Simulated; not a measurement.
Several starts with the same atoms were relaxed. AlH2F. Multiplicity 1 throughout.

Calculation: CAM-B3LYP/def2-TZVP, restricted as run.

```
                               start  first stationary point              final structure  point group  ΔE (kcal/mol)
-  ---------------------------------  ----------------------  ---------------------------  -----------  -------------
A                T-shaped, trans H/H                 minimum  same bonds, trigonal planar          C2v            0.0
B  pyramidal, angles summing to 284°                 minimum  same bonds, trigonal planar          C2v            0.0
C                    trigonal planar                 minimum  same bonds, trigonal planar          C2v            0.0
D                T-shaped, trans F/H                 minimum  same bonds, trigonal planar          C2v            0.0
```

ΔE is the electronic energy of the final structure above the lowest one found. Bonds are judged by distance (1.2 times the sum of covalent radii, 1.32 for bridging hydrogen, 1.5 where pieces are held stiffly; atoms across a flat four-ring of two O, N, S or halogen bridges, and doubly bridged s-block atoms, are not joined). These are local relaxations, not a global search.
